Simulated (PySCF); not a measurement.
Exact mass, isotope pattern and composition

Species: `C[O](C)->[Zn]([Br])([Br])<-[O](C)C` (ZnBr2(OMe2)2).

All values are calculated from tables of isotopes.

Q: Find the molar and monoisotopic masses of C4H12Br2O2Zn.

A: For C4H12Br2O2Zn, with standard atomic weights, 1 × 65.380 + 2 × 79.904 + 2 × 15.999 + 4 × 12.011 + 12 × 1.008 = 317.326 g/mol. From the most abundant isotopes (64Zn, 79Br, 16O, 12C, 1H), 1 × 63.929142 + 2 × 78.918337 + 2 × 15.994915 + 4 × 12.000000 + 12 × 1.007825 = 313.8495 u.

Q: Work out the cluster of the molecular ion M+•, one line a nominal mass.

A: 
```json
{"nominal mass": "314", "m/z (centroid)": "313.8490", "relative intensity": "39.6"}
{"nominal mass": "315", "m/z (centroid)": "314.8525", "relative intensity": "1.8"}
{"nominal mass": "316", "m/z (centroid)": "315.8467", "relative intensity": "100.0"}
{"nominal mass": "317", "m/z (centroid)": "316.8488", "relative intensity": "7.9"}
{"nominal mass": "318", "m/z (centroid)": "317.8444", "relative intensity": "97.6"}
{"nominal mass": "319", "m/z (centroid)": "318.8461", "relative intensity": "10.9"}
{"nominal mass": "320", "m/z (centroid)": "319.8424", "relative intensity": "52.5"}
{"nominal mass": "321", "m/z (centroid)": "320.8442", "relative intensity": "5.6"}
{"nominal mass": "322", "m/z (centroid)": "321.8409", "relative intensity": "15.8"}
{"nominal mass": "323", "m/z (centroid)": "322.8444", "relative intensity": "0.7"}
{"nominal mass": "324", "m/z (centroid)": "323.8417", "relative intensity": "0.6"}
```

Cut off at 0.1 %. One electron mass, 0.00055 u, is taken off. Abundances used (%; other tables differ somewhat): 64Zn 48.63, 66Zn 27.9, 67Zn 4.1, 68Zn 18.75, 70Zn 0.62; 79Br 50.69, 81Br 49.31; 16O 99.757, 17O 0.038, 18O 0.205; 12C 98.93, 13C 1.07; 1H 99.9885, 2H 0.0115.

Q: Protons, neutrons, electrons, and exact less nominal mass of the monoisotopic species?

A: 152 protons, 162 neutrons and 152 electrons; 313.8495 − 314 = -0.1505 u.

Q: Resolve the fine structure: one atom at a time replaced by a minor isotope.

A: Intensity in % of the monoisotopic species:

| isotope | mass shift (u) | m/z | intensity (%) |
| --- | --- | --- | --- |
| 13C | +1.00335 | 314.8524 | 4.33 |
| 17O | +1.00422 | 314.8532 | 0.08 |
| 2H | +1.00628 | 314.8553 | 0.14 |
| 66Zn | +1.99689 | 315.8459 | 57.37 |
| 81Br | +1.99795 | 315.8470 | 194.56 |
| 18O | +2.00425 | 315.8532 | 0.41 |
| 67Zn | +2.99799 | 316.8470 | 8.43 |
| 68Zn | +3.99570 | 317.8447 | 38.56 |
| 70Zn | +5.99618 | 319.8452 | 1.27 |

Species under 0.02 % are left out.

Q: What resolving power m/Δm just matches the spacing of the species with one 66Zn and with one 81Br?

A: They lie 0.00106 u apart at mass 315.85, so m/Δm is about 300000.

Q: Which m/z would the protonated, sodiated and deprotonated molecule have?

A: [M+H]+ 314.8568, [M+Na]+ 336.8388, [M−H]− 312.8423, for the monoisotopic species (arithmetic only; whether such ions form is another matter).

Q: Elemental analysis, calculated?

A: Zn 20.60 %, Br 50.36 %, O 10.08 %, C 15.14 %, H 3.81 %.

Time and hardware: the PBE0-D3(BJ)/def2-SVP geometry optimisation behind this (21 atoms in its input) lasted 12 min of wall time on 2 threads of Intel Xeon 6975P-C, with a peak memory of 1.8 GiB. The host was shared with other jobs.
